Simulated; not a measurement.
```yaml
crystal:
  periodic: [false, false, false]
  atoms:
    - {symbol: W, position_ang: [0.528331, 0.077346, 0.062937]}
    - {symbol: C, position_ang: [-1.435694, 0.504478, 1.425605]}
    - {symbol: C, position_ang: [-0.297254, 1.212266, 1.937362]}
    - {symbol: C, position_ang: [0.652058, 0.239254, 2.410724]}
    - {symbol: C, position_ang: [0.114798, -1.055406, 2.137673]}
    - {symbol: C, position_ang: [-1.175629, -0.890414, 1.538076]}
    - {symbol: H, position_ang: [-2.339352, 0.960101, 1.006353]}
    - {symbol: H, position_ang: [-0.192260, 2.301973, 2.010145]}
    - {symbol: H, position_ang: [1.626170, 0.459279, 2.862168]}
    - {symbol: H, position_ang: [0.609268, -2.012743, 2.337470]}
    - {symbol: H, position_ang: [-1.836810, -1.700688, 1.209022]}
    - {symbol: C, position_ang: [-1.548622, -0.920315, -1.668275]}
    - {symbol: C, position_ang: [-0.140961, -1.186088, -1.872380]}
    - {symbol: C, position_ang: [0.513570, 0.061787, -2.181092]}
    - {symbol: C, position_ang: [-0.454241, 1.090701, -1.910209]}
    - {symbol: C, position_ang: [-1.741161, 0.461963, -1.703893]}
    - {symbol: H, position_ang: [-2.307634, -1.679688, -1.439049]}
    - {symbol: H, position_ang: [0.305305, -2.181624, -1.996059]}
    - {symbol: H, position_ang: [1.512888, 0.188814, -2.613806]}
    - {symbol: H, position_ang: [-0.278933, 2.165893, -2.036903]}
    - {symbol: H, position_ang: [-2.680316, 0.995259, -1.507239]}
    - {symbol: S, position_ang: [2.062430, 1.952842, 0.046862]}
    - {symbol: H, position_ang: [2.979564, 1.483063, -0.850943]}
    - {symbol: S, position_ang: [2.388378, -1.470620, -0.135147]}
    - {symbol: H, position_ang: [3.136121, -1.057455, 0.930612]}
basis:
  gaussian: {orbitals: def2-TZVP, initial_orbitals: start.molden}
magnetization: {spin_polarized: true, initial_magnetization: 2}
hamiltonian: {xc: pbe0, dispersion: d4}
scf: {omitted_lower_state_checks: [starts]}
output: {orbitals: {seedname: orbitals}}
```

The file start.molden holds the orbitals of an earlier run on this structure, at another level or in another basis.

```sh
$ dft run in.yaml --threads 4 --pin off --events-out ev --progress --plain --max-ram 6963MiB
```

(1) Does this run fit into the memory that it is given?

## Answers

(1) No. It has 496 basis functions, and the program plans for 9 GiB where 7 GiB are given.

Cost: the PBE0-D4/def2-TZVP single point behind this (25 atoms in its input) lasted 14 s of wall time on 4 threads of Intel Xeon Platinum 8259CL. The host was shared, and the program was a development build.
